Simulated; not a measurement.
Input (wB97X-V/def2-TZVP):

Input:
```yaml
crystal:
  periodic: [false, false, false]
  atoms:
    - {symbol: C, position_ang: [-1.14981457, -0.05477791, -0.04502006]}
    - {symbol: Si, position_ang: [0.54785519, 0.02610017, 0.02145083]}
    - {symbol: H, position_ang: [-1.76847219, 0.83159725, -0.09957680]}
    - {symbol: H, position_ang: [-1.68390593, -0.99607076, -0.03559828]}
    - {symbol: H, position_ang: [1.39794796, -1.17454559, 0.09584332]}
    - {symbol: H, position_ang: [1.28334497, 1.30228411, 0.00914054]}
basis:
  gaussian:
    orbitals: def2-TZVP
hamiltonian:
  xc: {name: wB97X-V}
relax: {f_tol: 0.003, max_steps: 100}
```

End of the output:

```
integrals: 0.06 GiB planned
198 factors; integrals over basis functions are off by at most 2.6e-6 eV
mean field: 0.31 GiB planned
mean field evaluation 16: about -8976.9948 eV, gradient 3.3e-1 eV
mean field -8977.01556374 eV, -329.8992371276 hartree, gradient 1.4e-5 eV, S^2 0.000000; 0 other end points of the search recorded, 0 dependent functions left out
the calculation of the forces begins
reference -8977.01556197 eV, -329.8992370629 hartree; 12, 12 occupied and 80, 80 virtual orbitals, 608 factors
relax step   2: F+E_penalty+E_count = -8977.01556374 eV  Δ(F+E_penalty+E_count) = -1.205e-3 eV  max|allowed force component| = 1.350e-1 eV/Å  Δτ_max = 0.0033 Å  (34 SCF iters, accepted)
these checks for a lower state are left out or cut short: starts, cluster_reference, orbital_swaps, neighbouring_geometries, increment
integrals: 0.03 GiB planned
608 factors; their error is unknown
integrals: 0.06 GiB planned
198 factors; integrals over basis functions are off by at most 2.6e-6 eV
mean field: 0.31 GiB planned
mean field -8977.01577008 eV, -329.8992447105 hartree, gradient 2.0e-5 eV, S^2 0.000000; 0 other end points of the search recorded, 0 dependent functions left out
the calculation of the forces begins
reference -8977.01576832 eV, -329.8992446458 hartree; 12, 12 occupied and 80, 80 virtual orbitals, 608 factors
relax step   3: F+E_penalty+E_count = -8977.01577008 eV  Δ(F+E_penalty+E_count) = -2.063e-4 eV  max|allowed force component| = 4.948e-3 eV/Å  Δτ_max = 0.0021 Å  (25 SCF iters, accepted)
these checks for a lower state are left out or cut short: starts, cluster_reference, orbital_swaps, neighbouring_geometries, increment
integrals: 0.03 GiB planned
608 factors; their error is unknown
integrals: 0.06 GiB planned
198 factors; integrals over basis functions are off by at most 2.6e-6 eV
mean field: 0.31 GiB planned
mean field evaluation 32: about -8977.0158 eV, gradient 8.2e-3 eV
mean field -8977.01577147 eV, -329.8992447616 hartree, gradient 2.1e-5 eV, S^2 0.000000; 0 other end points of the search recorded, 0 dependent functions left out
the calculation of the forces begins
reference -8977.01576971 eV, -329.8992446969 hartree; 12, 12 occupied and 80, 80 virtual orbitals, 608 factors
relax step   4: F+E_penalty+E_count = -8977.01577147 eV  Δ(F+E_penalty+E_count) = -1.390e-6 eV  max|allowed force component| = 2.861e-3 eV/Å  Δτ_max = 0.0002 Å  (20 SCF iters, accepted)
integrals: 0.03 GiB planned
608 factors; their error is unknown
integrals: 0.06 GiB planned
198 factors; integrals over basis functions are off by at most 2.6e-6 eV
mean field: 0.31 GiB planned
mean field -8977.01577147 eV, -329.8992447616 hartree, gradient 4.3e-5 eV, S^2 0.000000; 1 other end points of the search recorded, 0 dependent functions left out
the calculation of the forces begins
reference -8977.01576971 eV, -329.8992446969 hartree; 12, 12 occupied and 80, 80 virtual orbitals, 608 factors
Total energy: -8977.01576971 eV, -329.8992446969 hartree
Atom 0 at    -1.148104    -0.054696    -0.044953 Å, force     0.002861     0.000136     0.000112 eV/Å
Atom 1 at     0.542523     0.025846     0.021242 Å, force     0.000310     0.000015     0.000012 eV/Å
Atom 2 at    -1.768142     0.833889    -0.099639 Å, force    -0.001381    -0.000892    -0.000027 eV/Å
Atom 3 at    -1.683365    -0.998321    -0.035502 Å, force    -0.001457     0.000757    -0.000084 eV/Å
Atom 4 at     1.399308    -1.174149     0.095886 Å, force    -0.000172     0.000122    -0.000011 eV/Å
Atom 5 at     1.284736     1.302019     0.009206 Å, force    -0.000160    -0.000137    -0.000002 eV/Å
Dipole moment:     0.187792     0.008947     0.007353 e Å
```
